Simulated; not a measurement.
Program: an electronic-structure code.

input.yaml

```yaml
crystal:
  periodic: [false, false, false]
  atoms:
    - { symbol: Si, position_ang: [-0.287102, -0.464852, 0.300365] }
    - { symbol: "N", position_ang: [0.322819, -0.108363, 1.904979] }
    - { symbol: H, position_ang: [0.303645, -0.810879, 2.639508] }
    - { symbol: H, position_ang: [0.529956, 0.832522, 2.229934] }
    - { symbol: O, position_ang: [0.744337, 0.228337, -0.920936] }
    - { symbol: H, position_ang: [1.719471, 0.183241, -0.821967] }
    - { symbol: O, position_ang: [-1.784541, 0.24906, -0.108612] }
    - { symbol: Si, position_ang: [-2.376276, 1.444426, -1.217495] }
    - { symbol: H, position_ang: [-3.849528, 1.609229, -0.914058] }
    - { symbol: H, position_ang: [-1.678381, 2.77942, -1.025561] }
    - { symbol: H, position_ang: [-2.202702, 1.003362, -2.657445] }
    - { symbol: H, position_ang: [-0.437199, -1.964704, 0.253988] }
basis:
  gaussian: { orbitals: "6-31G" }
hamiltonian:
  xc: pbe
  dispersion: d4
md:
  timestep: 0.5
  n_steps: 25
  ensemble: nve
  temperature: 1000.0
  initial_velocities: maxwell_boltzmann
  seed: 389638
  friction: 0.001
  temperature_schedule: [{ n_steps: 10, end_temperature: 100.0 }]
```

Launched with:

```bash
$ dft run input.yaml --threads 1 --pin off --max-ram 2048MiB --backend cpu --events-out ev --progress --plain --runs-dir out
```

Task: What happens when this is run?

Result: The program refused the input.

```
Error: invalid value for `md.friction`: only applies to ensemble: nvt_langevin or npt_langevin — drop it or switch ensemble
```

Cost: the PBE-D4/6-31G dynamics run behind this (12 atoms in its input) lasted 0.02 s of wall time on one thread of Arm Neoverse V2. The host was shared, so the time is rough. The program was a development build.
